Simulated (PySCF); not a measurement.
²⁹Si chemical shifts

PySCF calculation with GFN2-xTB geometry and PBE0/pcSseg-1 with gauge-including orbitals; a single conformation, non-relativistic Hamiltonian, in vacuum, fast rotation and ring inversion assumed for equivalent nuclei.

Shieldings were converted by a linear fit to measured shifts: ²⁹Si (scatter 8.9 ppm rms, 25.8 ppm with the 6 outliers that the fit left out vs TMS, solution or neat liquid). A few per cent of atoms miss by over 2 rms, more outside the fitted compound classes.

(1) Give the ²⁹Si shifts of `C[SiH2]O[SiH2]CCl`, `N[Si@]([SiH3])(P)C(F)(F)F`, `C#C[SiH2][SiH2][Si@@H](O)OCC`, `CC[C@@H](C)O[Si@@H](P)O[SiH3]`, `F/C=C\O[SiH2]CC[SiH3]`.

(2) Match the shifts -37.2, -48.2, -72.8 ppm to `C/C=N\[SiH2]C#N`, `C#CC[Si@](C)(C#N)C=C`, `C#C[Si@H](N)N=C`.

Results:

(1) 
| compound | environment | δ (ppm) |
| --- | --- | --- |
| [CH3:1][SiH2:2][O:3][SiH2:4][CH2:5][Cl:6] | Si2: silicon bonded to C, O, 2 H | -21.2 |
| [CH3:1][SiH2:2][O:3][SiH2:4][CH2:5][Cl:6] | Si4: silicon bonded to C, O, 2 H | -31.2 |
| [NH2:1][Si@:2]([SiH3:3])([PH2:4])[C:5]([F:6])([F:7])[F:8] | Si2: silicon bonded to C, N, P, Si | -8.1 |
| [NH2:1][Si@:2]([SiH3:3])([PH2:4])[C:5]([F:6])([F:7])[F:8] | Si3: silicon bonded to Si, 3 H | -99.4 |
| [CH:1]#[C:2][SiH2:3][SiH2:4][Si@@H:5]([OH:6])[O:7][CH2:8][CH3:9] | Si5: silicon bonded to 2 O, Si, H | -13.1 |
| [CH:1]#[C:2][SiH2:3][SiH2:4][Si@@H:5]([OH:6])[O:7][CH2:8][CH3:9] | Si3: silicon bonded to C, Si, 2 H | -89.8 |
| [CH:1]#[C:2][SiH2:3][SiH2:4][Si@@H:5]([OH:6])[O:7][CH2:8][CH3:9] | Si4: silicon bonded to 2 Si, 2 H | -115.5 |
| [CH3:1][CH2:2][C@@H:3]([CH3:4])[O:5][Si@@H:6]([PH2:7])[O:8][SiH3:9] | Si6: silicon bonded to 2 O, P, H | -25.3 |
| [CH3:1][CH2:2][C@@H:3]([CH3:4])[O:5][Si@@H:6]([PH2:7])[O:8][SiH3:9] | Si9: silicon bonded to O, 3 H | -43.3 |
| [F:1]/[CH:2]=[CH:3]\[O:4][SiH2:5][CH2:6][CH2:7][SiH3:8] | Si5: silicon bonded to C, O, 2 H | -15.2 |
| [F:1]/[CH:2]=[CH:3]\[O:4][SiH2:5][CH2:6][CH2:7][SiH3:8] | Si8: silicon bonded to C, 3 H | -61.5 |

(2) -37.2: C#CC[Si@](C)(C#N)C=C (silicon bonded to 4 C); -48.2: C#C[Si@H](N)N=C (silicon bonded to C, 2 N, H); -72.8: C/C=N\[SiH2]C#N (silicon bonded to C, N, 2 H).

Time and hardware: 8 timed runs behind this (PBE0/pcSseg-1 NMR shielding; inputs of 12 to 24 atoms) took 31 s to 1.9 min of wall time each (median 49 s), on one thread of Arm Neoverse N1 or Arm Neoverse V1 (where recorded). Some hosts were shared, so the times are rough.
